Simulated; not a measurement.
All-electron atom: Np XC in [He] 2s2. Calculated with a radial shooting solver on a logarithmic mesh with Libxc functionals: Dirac Kohn-Sham, LB94 model potential, spin-unpolarised, spherical densities, finite nucleus; Fermi nuclear charge, rms radius 5.7436 fm.

Radial electron density D(r) = 4 pi r^2 rho(r):

```
   r/bohr * D(r) (the largest magnitude, 128, reaches the edge; | marks zero)
0.0007777 |      *
0.0009424 |        *
 0.001133 |           *
 0.001362 |              *
 0.001637 |                 *
 0.001967 |                     *
 0.002384 |                          *
 0.002865 |                                *
 0.003444 |                                      *
  0.00414 |                                           *
 0.004976 |                                                *
 0.006029 |                                                    *
 0.007247 |                                                      *
 0.008711 |                                                     *
  0.01047 |                                                 *
  0.01269 |                                          *
  0.01525 |                                 *
  0.01833 |                         *
  0.02204 |                  *
  0.02649 |              *
  0.03209 |              *
  0.03858 |                *
  0.04637 |                *
  0.05574 |              *
    0.067 |          *
  0.08118 |     *
  0.09758 | *
   0.1173 |*
    0.141 *
   0.1695 *
```

D(r) has 2 maxima, at r = 0.00748, 0.0446 bohr, and minima at 0.0294 bohr, inside which lie 2.14 electrons.

The run behind this took 0.05 s on one thread (processor not recorded).
